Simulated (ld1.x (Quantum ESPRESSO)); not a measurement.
Building the ultrasoft potential for Dy (PBE, scalar-relativistic).

```json
{
 "Element": "dysprosium (Dy)",
 "Generator": "ld1.x (Quantum ESPRESSO) 7.5",
 "Type": "ultrasoft",
 "Functional": "PBE",
 "Relativity": "scalar-relativistic",
 "Frozen core": "[Kr] 4d10",
 "Valence charge": "20",
 "Reference configuration": "4f10 5s2 5p6 5d0 6s2 6p0",
 "Partial waves": "5s (bound): rcut 1.95, rcutus 2.10 bohr; 6s (bound): rcut 1.95, rcutus 2.10 bohr; 5p (bound): rcut 2.20, rcutus 2.80 bohr; 6p (bound, empty): rcut 2.20, rcutus 2.80 bohr; 5d (bound, empty): rcut 2.45, rcutus 3.25 bohr; 5d channel at 1.35 Ry: rcut 2.45, rcutus 3.25 bohr; 4f (bound): rcut 0.90, rcutus 1.15 bohr; 4f channel at 2.35 Ry: rcut 0.90, rcutus 1.15 bohr",
 "Local potential": "all-electron potential smoothed inside 2.25 bohr (lloc = -2)",
 "Core correction": "none",
 "Augmentation charge": "built from norm-conserving waves at rcut, not smoothed further"
}
```

All-electron outer shells of the reference configuration (PBE, scalar-relativistic, ld1.x):

```tsv
shell	level (eV)	outermost node (bohr)	outermost maximum (bohr)
4p	-291.60	0.28	0.51
4d	-153.01	0.26	0.53
5s	-48.92	0.63	1.16
5p	-25.35	0.67	1.33
6s	-3.75	1.57	3.48
4f	-3.11	–	0.54
5d	-1.17	0.76	2.11
6p	-1.16	1.93	4.82
```

What the tests gave:

| Item | Value |
| --- | --- |
| Configuration tests | test run stopped at test 3 of 7 (negative rho) |
| Lowest eigenvalue of the overlap operator | 0.09 (s channel) |

A Bessel basis up to 400 Ry misses an occupied level by 1.54 Ry, so cutoffs and ghosts were not judged. The potential misses its own reference levels by up to 2.1 eV, so it is not fit for use.

Generation and tests took about 2.8 s on one core of a shared server CPU.
